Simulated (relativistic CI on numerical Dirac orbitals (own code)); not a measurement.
# Line list: Electric-dipole lines, Ac⁴⁷⁺

Method of calculation: Dirac-Coulomb-Breit CI, KLI orbitals optimised for each configuration, a model potential for QED, unscaled Slater integrals (own radial code, finite nucleus).

Configurations in the expansion (outside the closed core [Ar] 3d10): 4s²4p⁶4d⁶, 4s²4p⁶4d⁵4f, 4s²4p⁵4d⁷, 4s²4p⁵4d⁶4f, 4s4p⁶4d⁷, 4s4p⁶4d⁶4f, 4s²4p⁶4d⁵5s, 4s²4p⁶4d⁴4f5s, 4s²4p⁶4d⁵5d, 4s4p⁶4d⁶5s, 4s²4p⁶4d⁵6s, 4p⁶4d⁸, 4p⁵4d⁹, 4p⁵4d⁸4f, 4s²4p⁶4d⁴5s², 4s²4p⁶4d³4f5s², 4s²4p⁵4d⁴4f5s², 4s4p⁶4d⁴4f5s². Double excitations out of closed p, d and f shells are left out; levels of such configurations are missing from the list, as are those of other unlisted configurations, and high levels can miss mixing partners.

| λ vac (Å) | Lower | Upper | A (s⁻¹) | E lower (10³ cm⁻¹) | E upper (10³ cm⁻¹) |
| --- | --- | --- | --- | --- | --- |
| 34.126 | 4s²4p⁶4d⁶ ³F4 [1] | 4s²4p⁶4d⁵4f ³D°3 [214] | 1.11e+12 | 0.0 | 2930.4 |
| 34.191 | 4s²4p⁶4d⁶ ⁵D4 [5] | 4s²4p⁶4d⁵4f ³F°4 [378] | 1.18e+12 | 352.9 | 3277.7 |
| 34.334 | 4s²4p⁶4d⁶ ⁵D3 [4] | 4s²4p⁶4d⁵4f ⁵D°2 [367] | 4.92e+12 | 348.4 | 3261.0 |
| 34.405 | 4s²4p⁶4d⁶ ³P2 [2] | 4s²4p⁶4d⁵4f ³P°1 [221] | 6.20e+12 | 34.4 | 2941.0 |
| 34.425 | 4s²4p⁶4d⁶ ³F4 [1] | 4s²4p⁶4d⁵4f ³F°4 [206] | 6.52e+12 | 0.0 | 2904.9 |
| 34.463 | 4s²4p⁶4d⁶ ⁵D3 [4] | 4s²4p⁶4d⁵4f ³F°3 [364] | 2.24e+12 | 348.4 | 3250.1 |
| 34.485 | 4s²4p⁶4d⁶ ³F4 [1] | 4s²4p⁶4d⁵4f ³D°3 [204] | 4.64e+12 | 0.0 | 2899.8 |
| 34.500 | 4s²4p⁶4d⁶ ⁵D4 [5] | 4s²4p⁶4d⁵4f ³F°3 [365] | 9.76e+11 | 352.9 | 3251.5 |
| 34.505 | 4s²4p⁶4d⁶ ⁵D1 [6] | 4s²4p⁶4d⁵4f ³D°2 [374] | 3.44e+12 | 371.5 | 3269.7 |
| 34.516 | 4s²4p⁶4d⁶ ⁵D4 [5] | 4s²4p⁶4d⁵4f ³F°3 [364] | 3.26e+12 | 352.9 | 3250.1 |
| 34.529 | 4s²4p⁶4d⁶ ³F2 [9] | 4s²4p⁶4d⁵4f ³G°3 [396] | 1.50e+12 | 420.1 | 3316.3 |
| 34.531 | 4s²4p⁶4d⁶ ³P2 [2] | 4s²4p⁶4d⁵4f ³D°3 [214] | 5.13e+12 | 34.4 | 2930.4 |
| 34.570 | 4s²4p⁶4d⁶ ³F4 [1] | 4s²4p⁶4d⁵4f ³F°3 [200] | 6.00e+11 | 0.0 | 2892.7 |
| 34.585 | 4s²4p⁶4d⁶ ³P2 [2] | 4s²4p⁶4d⁵4f ³D°2 [212] | 5.39e+12 | 34.4 | 2925.9 |
| 34.586 | 4s²4p⁶4d⁶ ⁵D3 [4] | 4s²4p⁶4d⁵4f ³G°4 [361] | 8.82e+11 | 348.4 | 3239.8 |
| 34.610 | 4s²4p⁶4d⁶ ³G5 [7] | 4s²4p⁶4d⁵4f ³F°4 [378] | 2.07e+12 | 388.4 | 3277.7 |
| 34.615 | 4s²4p⁶4d⁶ ³D3 [10] | 4s²4p⁶4d⁵4f ³G°3 [396] | 2.80e+12 | 427.4 | 3316.3 |
| 34.626 | 4s²4p⁶4d⁶ ³G5 [7] | 4s²4p⁶4d⁵4f ³H°6 [377] | 2.97e+12 | 388.4 | 3276.3 |
| 34.631 | 4s²4p⁶4d⁶ ³H6 [8] | 4s²4p⁶4d⁵4f ³H°6 [377] | 2.65e+12 | 388.7 | 3276.3 |
| 34.639 | 4s²4p⁶4d⁶ ⁵D4 [5] | 4s²4p⁶4d⁵4f ³G°4 [361] | 1.60e+12 | 352.9 | 3239.8 |
| 34.666 | 4s²4p⁶4d⁶ ³P0 [3] | 4s²4p⁶4d⁵4f ¹P°1 [259] | 4.62e+12 | 122.3 | 3006.9 |
| 34.673 | 4s²4p⁶4d⁶ ³F4 [1] | 4s²4p⁶4d⁵4f ³G°5 [195] | 5.34e+12 | 0.0 | 2884.1 |
| 34.687 | 4s²4p⁶4d⁶ ³G5 [7] | 4s²4p⁶4d⁵4f ³H°5 [375] | 3.68e+12 | 388.4 | 3271.3 |
| 34.692 | 4s²4p⁶4d⁶ ³H6 [8] | 4s²4p⁶4d⁵4f ³H°5 [375] | 1.29e+12 | 388.7 | 3271.3 |
| 34.714 | 4s²4p⁶4d⁶ ³H6 [8] | 4s²4p⁶4d⁵4f ³I°7 [373] | 5.54e+12 | 388.7 | 3269.4 |
| 34.752 | 4s²4p⁶4d⁶ ⁵D1 [6] | 4s²4p⁶4d⁵4f ³P°0 [363] | 6.22e+12 | 371.5 | 3249.1 |
| 34.780 | 4s²4p⁶4d⁶ ³F2 [9] | 4s²4p⁶4d⁵4f ³D°3 [387] | 1.62e+12 | 420.1 | 3295.3 |
| 34.806 | 4s²4p⁶4d⁶ ⁵D3 [4] | 4s²4p⁶4d⁵4f ³G°4 [356] | 9.67e+11 | 348.4 | 3221.5 |
| 34.830 | 4s²4p⁶4d⁶ ³D3 [10] | 4s²4p⁶4d⁵4f ³F°4 [388] | 4.01e+12 | 427.4 | 3298.5 |
| 34.831 | 4s²4p⁶4d⁶ ⁵D4 [5] | 4s²4p⁶4d⁵4f ³G°5 [358] | 1.91e+12 | 352.9 | 3223.9 |
| 34.868 | 4s²4p⁶4d⁶ ³D3 [10] | 4s²4p⁶4d⁵4f ³D°3 [387] | 1.35e+12 | 427.4 | 3295.3 |
| 34.899 | 4s²4p⁶4d⁶ ³P2 [2] | 4s²4p⁶4d⁵4f ³D°3 [204] | 5.64e+11 | 34.4 | 2899.8 |
| 34.918 | 4s²4p⁶4d⁶ ⁵D4 [5] | 4s²4p⁶4d⁵4f ³G°5 [355] | 1.88e+12 | 352.9 | 3216.8 |
| 34.924 | 4s²4p⁶4d⁶ ³F2 [9] | 4s²4p⁶4d⁵4f ³F°2 [379] | 1.47e+12 | 420.1 | 3283.5 |
| 34.985 | 4s²4p⁶4d⁶ ⁵D3 [4] | 4s²4p⁶4d⁵4f ³F°3 [353] | 1.08e+12 | 348.4 | 3206.8 |
| 35.015 | 4s²4p⁶4d⁶ ⁵D3 [4] | 4s²4p⁶4d⁵4f ³G°4 [351] | 1.31e+12 | 348.4 | 3204.4 |
| 35.073 | 4s²4p⁶4d⁶ ³P0 [11] | 4s²4p⁶4d⁵4f ³P°1 [395] | 3.22e+12 | 464.4 | 3315.6 |
| 35.110 | 4s²4p⁶4d⁶ ³G5 [7] | 4s²4p⁶4d⁵4f ³H°6 [360] | 2.22e+12 | 388.4 | 3236.6 |
| 35.114 | 4s²4p⁶4d⁶ ³H6 [8] | 4s²4p⁶4d⁵4f ³H°6 [360] | 2.65e+12 | 388.7 | 3236.6 |
| 35.360 | 4s²4p⁶4d⁶ ³H6 [8] | 4s²4p⁶4d⁵4f ³G°5 [355] | 6.34e+11 | 388.7 | 3216.8 |
| 35.511 | 4s²4p⁶4d⁶ ³G5 [7] | 4s²4p⁶4d⁵4f ³G°4 [351] | 9.06e+11 | 388.4 | 3204.4 |
| 38.173 | 4s²4p⁶4d⁶ ³H6 [8] | 4s²4p⁶4d⁵4f ³G°5 [260] | 5.26e+11 | 388.7 | 3008.4 |
| 40.140 | 4s²4p⁶4d⁶ ¹I6 [21] | 4s²4p⁶4d⁵4f ³G°5 [376] | 1.22e+12 | 784.4 | 3275.7 |
| 42.565 | 4s²4p⁶4d⁶ ³F4 [1] | 4s²4p⁶4d⁵4f ³G°5 [53] | 2.46e+11 | 0.0 | 2349.4 |
| 43.030 | 4s²4p⁶4d⁶ ³F4 [1] | 4s²4p⁵4d⁷ ³F°4 [51] | 2.92e+11 | 0.0 | 2324.0 |

Terms are leading LS components. Brackets give the number of a level in order of energy, since labels repeat. The list gives strong lines, with weight on those to low levels, without lines whose two gauges differ by over a factor of 2.5, among the lowest 400 of 8057 levels, so that lines to higher ones, which can be the strongest, are missing. Levels whose partners in the same complex of configurations lie outside the list can be far off, and so can their lines. Rates are taken at the computed energies, electric ones in the length gauge.

At this charge energies of transitions that change n are usually good to better than 1 %, and those within a shell (Δn = 0) to a few per cent.

LS names give the leading component of a level, which can be under half, so a name can repeat, a term be missing and a line seem to break the LS rules.

Timing: the run behind this needed 12 s of wall time on one thread of Arm Neoverse V1. The host was shared with other jobs.
